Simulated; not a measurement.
## A barrier at the coupled-cluster level

Start structure (C₂H₈AlNO, closed shell), relaxed at PBE0-D4/def2-TZVP:

```tsv
atom	x (Å)	y (Å)	z (Å)
Al1	0.7920	0.3841	1.4079
N2	-0.0013	0.1321	-0.1574
C3	-0.7429	-1.0422	-0.5385
C4	0.0373	1.1221	-1.2061
O5	0.7445	-0.7772	2.6420
H6	0.3073	-1.6244	2.6057
H7	1.5691	1.7255	1.6732
H8	-0.7563	-1.7774	0.2703
H9	-0.3067	-1.5310	-1.4220
H10	-1.7878	-0.8028	-0.7848
H11	0.6060	2.0003	-0.8890
H12	0.5104	0.7302	-2.1183
H13	-0.9717	1.4608	-1.4832
```

The step: C₂H₈AlNO ([CH3][N]([CH3])[AlH][OH]) → AlHO ([O][AlH]) + C₂H₇N (CNC) (still joined by a long Al–N bond); bonds formed: N2–H6; bonds broken: O5–H6; bonds weakened to dative contacts: Al1–N2. Basis: def2-TZVPP and def2-QZVPP; cores frozen in the correlated methods. Extrapolation: Hartree–Fock as exp(−7.88 √X), correlation as X^−2.97. Energies below are by CCSD(T) at an estimated basis limit (MP2 extrapolated from triple and quadruple zeta, plus CCSD(T) − MP2 in triple zeta).

Task: What are the electronic barrier and the energy of the step, from the start structure to the end structure? (An estimate is asked for; the value comes from the calculation.)

Result: By the calculation: Barrier 210.1 kJ/mol; step energy 172.8 kJ/mol (uphill); reverse barrier, their difference, 37.3 kJ/mol. Barrier and step energy count from the start structure, the reverse barrier from the end structure.

The saddle point: One imaginary mode of 1198i cm⁻¹.
```tsv
pair	start (Å)	saddle (Å)	end (Å)
N2–H6	3.29	1.22	1.02
Al1–N2	1.77	1.94	2.02
O5–H6	0.95	1.40	2.54
```

Zero-point energy (harmonic, PBE0-D4): ZPE is 269.7 kJ/mol at the start and 263.3 kJ/mol at the saddle, so the barrier goes from 210.1 to 203.7 kJ/mol.

First-order rate constant out of the start structure at 298 K by transition-state theory, with harmonic vibrational free energies alone and no tunnelling: ΔA‡ = 205.5 kJ/mol, so k = (kB T/h) exp(−ΔA‡/kB T) ≈ 10^-23 s⁻¹ (an order of magnitude at best: rotation, the number of equivalent paths and anharmonicity are left out).

The T1 diagnostic stays at or below 0.020.

Labels in which every atom is bracketed show which atoms are joined, not bond orders.

For scale, one of the runs: CCSD(T)/def2-TZVPP, 278 basis functions, launched by `dft run in.yaml --threads 8 --pin off --events-out ev --progress --plain --max-ram 19148MiB`. The run took 76 s on 8 CPU threads of a Oxide Virtual Turin-like (shared host), with 7.9 GiB of host memory at its peak.
